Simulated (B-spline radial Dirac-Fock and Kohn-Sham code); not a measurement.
# Binding energies of Np³³⁺

System: Np³³⁺, [Kr] 4d10 4f14; nuclear rms radius 5.7436 fm (A = 237).

Input file task.json (cfg lists n, l and occupation; rrms is the nuclear radius in fm):

```json
{"items": [{
  "Z": 93,
  "q": 33,
  "cfg": [[1, 0, 2], [2, 0, 2], [2, 1, 6], [3, 0, 2], [3, 1, 6], [3, 2, 10], [4, 0, 2], [4, 1, 6], [4, 2, 10], [4, 3, 14]],
  "A": 237,
  "rrms": 5.7436,
  "do": ["binding"]
}]}
```

Launch: `python xray_run.py task.json out`

The computed values come from a radial finite-basis atomic code: multi-electron Dirac-Fock with separately optimised hole states, Breit and Lamb-shift corrections added in first order. Electron correlation is not included. Energies are counted from the vacuum level.

All terms are in eV, carry their sign (relaxation lowers the binding energy) and add up to the binding energy; ⟨r⟩ is the mean radius of the orbital in the initial state.

```
  subshell  −ε (Koopmans)  relaxation    Gaunt  retardation      QED  binding energy  ⟨r⟩ (bohr)
    K (1s)       120575.4      -87.37  -550.47        53.04  -266.24        119724.4       0.013
   L1 (2s)        23621.6      -46.28   -67.64         5.27   -44.45         23468.5       0.056
L2 (2p1/2)        22800.0      -51.93  -113.98        10.83    -3.78         22641.2       0.045
L3 (2p3/2)        18752.0      -45.90   -72.01        17.23    -5.93         18645.4       0.055
   M1 (3s)         6795.2      -20.67   -14.00         1.14   -10.56          6751.1       0.144
M2 (3p1/2)         6422.9      -22.16   -23.28         1.87    -1.27          6378.1       0.136
M3 (3p3/2)         5474.7      -19.03   -14.39         3.60    -1.66          5443.2       0.154
M4 (3d3/2)         4891.3      -22.43   -10.86         1.14     0.64          4859.8       0.133
M5 (3d5/2)         4701.1      -21.39    -7.83         1.23     0.17          4673.2       0.138
   N1 (4s)         2479.5       -4.57    -3.80         0.35    -2.91          2468.6       0.312
N2 (4p1/2)         2309.9       -4.74    -6.08         0.51    -0.33          2299.3       0.310
N3 (4p3/2)         2052.4       -3.59    -3.61         0.97    -0.45          2045.8       0.343
N4 (4d3/2)         1781.8       -3.92    -2.37         0.26     0.15          1775.9       0.337
N5 (4d5/2)         1733.4       -3.57    -1.62         0.29     0.03          1728.6       0.347
N6 (4f5/2)         1378.9       -4.34    -0.63         0.03     0.13          1374.1       0.329
N7 (4f7/2)         1366.1       -4.14    -0.27         0.03     0.09          1361.8       0.334
```

For the deepest level, K (1s), the Breit terms make up -0.415 % of the binding energy, QED -0.222 % and orbital relaxation -0.073 %.

Going to the tabulated ground configuration of the next ion removes an electron from N7 (4f7/2), computed at 1361.8 eV. NIST lists 1280 ± 60 eV as the ionisation energy of this species (theoretical), -81.79 eV from the computed value.
